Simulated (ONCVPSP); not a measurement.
## PBE ONCV dataset for ruthenium, scalar-relativistic all-electron reference.

| Quantity | Value |
| --- | --- |
| Element | Ru (Z = 44) |
| Generator | ONCVPSP 4.0.1 |
| Type | optimised norm-conserving Vanderbilt (ONCV) |
| Functional | PBE |
| Relativity | scalar-relativistic |
| Frozen core | [Kr] |
| Valence charge | 8 |
| Reference configuration | 4d7 5s1 |
| Partial waves | 5s: rc 2.15 bohr, ncon 4, nbas 7, qcut 2.5 1/bohr, 2 projectors, debl 4 Ha; p scattering state at 0.1 Ha: rc 2.20 bohr, ncon 4, nbas 7, qcut 4.4 1/bohr, 1 projector; 4d: rc 2.35 bohr, ncon 3, nbas 8, qcut 7.2 1/bohr, 2 projectors, debl 2 Ha; f scattering state at 0.37 Ha: rc 2.00 bohr, ncon 5, nbas 8, qcut 4.9 1/bohr, 2 projectors, debl 0.5 Ha |
| Local potential | polynomial inside 1.35 bohr (lpopt 5, dvloc0 2 Ha) |
| Core correction | Teter function, fcfact 4.75, rcfact 1.1 |

All-electron outer shells of the reference configuration (PBE, scalar-relativistic, ld1.x):

| shell | level (eV) | outermost node (bohr) | outermost maximum (bohr) |
| --- | --- | --- | --- |
| 4p | -46.42 | 0.49 | 0.98 |
| 4d | -5.20 | 0.48 | 1.21 |
| 5s | -4.24 | 1.24 | 2.73 |

Q: Does this generation succeed?

A: No. ONCVPSP 4.0.1 stopped with "optimize: ERROR ps0norm > uunorm, code will stop": the continuity conditions at rc already need more norm inside rc than the all-electron wave has, so norm conservation cannot be met. It happened in the s channel.

The ONCVPSP run behind this lasted 0.41 s of wall time on one thread (processor not recorded).
